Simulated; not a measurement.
Species: the silver ion Ag3+. Configuration: [Ar] 3d10 4s1.75 4p6 4d8 5p0.25 (fractional occupations, a model configuration).

All-electron calculation, Dirac Kohn-Sham, HCTH/407, spin-unpolarised, spherical densities, point nucleus; open shells fill j = l - 1/2 first. Program: a radial shooting solver on a logarithmic mesh with Libxc functionals.

Energy parts (eV):
part                       energy
total                 -144688.858
kinetic                151409.468
electron-nucleus      -349078.231
Hartree                 57106.532
exchange-correlation    -4126.627

Orbitals (lengths in bohr, moments of r in powers of bohr; <r^-3> diverges for s and p1/2; r(90%) holds 90 % of the orbital's charge):
orbital,occ.,eigenvalue (eV),<r^2>,<r^-3>,r(90%)
1s1/2,2,-25350.22,0.001310,-,0.0558
2s1/2,2,-3773.461,0.02140,-,0.208
2p1/2,2,-3511.777,0.01599,-,0.187
2p3/2,4,-3336.438,0.01731,3496,0.194
3s1/2,2,-727.6102,0.1550,-,0.542
3p1/2,2,-623.2345,0.1503,-,0.542
3p3/2,4,-592.1874,0.1593,629.5,0.557
3d3/2,4,-407.1610,0.1400,96.96,0.543
3d5/2,6,-400.8848,0.1428,91.27,0.547
4s1/2,1.75,-136.5682,0.9222,-,1.31
4p1/2,2,-103.2778,1.056,-,1.41
4p3/2,4,-98.0024,1.119,107.1,1.46
4d3/2,4,-46.4662,1.746,11.04,1.88
4d5/2,4,-45.7693,1.783,10.31,1.90
4f5/2,0,-10.2949,17.95,0.07677,5.97
4f7/2,0,-10.2925,17.96,0.07625,5.97
5s1/2,0,-32.1967,6.131,-,3.37
5p1/2,0.25,-24.9846,8.128,-,3.88
5p3/2,0,-24.3681,8.510,12.59,3.96
5d3/2,0,-14.9375,15.14,1.213,5.26
5d5/2,0,-14.8606,15.28,1.155,5.29

The highest occupied level is 5p1/2 at -24.985 eV. The configuration is held as typed, so some empty levels lie below it. The density falls to 0.001 e/bohr^3 at r = 3.28 bohr.

Cost: the calculation behind this took 0.13 s of wall time on one thread (processor not recorded).
